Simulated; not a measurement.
Values are calculated unless marked as measured or tabulated.
Ir+, configuration [Xe] 4f14 5d7 6s1.

Code: a radial shooting solver on a logarithmic mesh with Libxc functionals. Model: scalar-relativistic Kohn-Sham, BLYP, spin-polarised, spherical densities, point nucleus; open shells are filled with parallel spins first (spin-orbit coupling, left out, can overturn this in heavy ions).

Energy parts (hartree):
part                       energy
total                 -17828.2500
kinetic                19827.0059
electron-nucleus      -44221.3231
Hartree                 6912.9403
exchange-correlation    -346.8732

Orbitals (lengths in bohr, moments of r in powers of bohr; r(max) is where P^2 peaks; r(90%) holds 90 % of the orbital's charge):
orbital  occ.  eigenvalue (hartree)  r(90%)      <r^2>   r(max)
1s up       1             -2798.622  0.0318  0.0004192  0.01082
1s down     1             -2798.621  0.0318  0.0004192  0.01082
2s up       1             -489.8173   0.114   0.006414  0.06228
2s down     1             -489.8103   0.114   0.006414  0.06228
2p up       3             -425.5248   0.108   0.005363  0.05137
2p down     3             -425.5190   0.108   0.005363  0.05137
3s up       1             -114.7822   0.279    0.04147   0.1756
3s down     1             -114.7793   0.279    0.04147   0.1756
3p up       3             -95.98824   0.286    0.04244   0.1745
3p down     3             -95.98513   0.286    0.04244   0.1745
3d up       5             -75.31582   0.269    0.03516   0.1421
3d down     5             -75.31069   0.269    0.03516   0.1421
4s up       1             -24.71205   0.607     0.2022   0.3971
4s down     1             -24.70471   0.607     0.2022   0.3971
4p up       3             -18.54925   0.654     0.2308   0.4174
4p down     3             -18.54227   0.654     0.2308   0.4174
4d up       5             -10.98694   0.715     0.2649   0.4261
4d down     5             -10.97881   0.715     0.2647   0.4262
4f up       7              -2.58339   0.871     0.3526   0.3949
4f down     7              -2.57094   0.867     0.3498   0.3948
5s up       1              -3.92137    1.40      1.076   0.8911
5s down     1              -3.87070    1.40      1.068   0.8888
5p up       3              -2.33549    1.65      1.460    1.004
5p down     3              -2.27213    1.65      1.448    1.001
5d up       5              -0.58733    2.60      3.293    1.302
5d down     2              -0.51316    2.66      3.408    1.295
6s up       1              -0.51977    3.90      8.057    2.311
6s down     0              -0.46634    4.07      8.676    2.354
6p up       0              -0.27773    5.28      14.46    3.010
6p down     0              -0.24691    5.64      16.32    3.168

The highest occupied level is 5d down at -13.964 eV. For comparison, the ionisation energy in NIST's Atomic Spectra Database is 17.0 eV (semi-empirical). In exact Kohn-Sham theory the highest level is minus the ionisation energy, but local and semilocal functionals leave it too shallow, through self-interaction and a potential that decays too fast; potentials with the right tail come closer. Spin moment in Bohr magnetons: 4.

The run behind this took 0.36 s on one thread (processor not recorded).
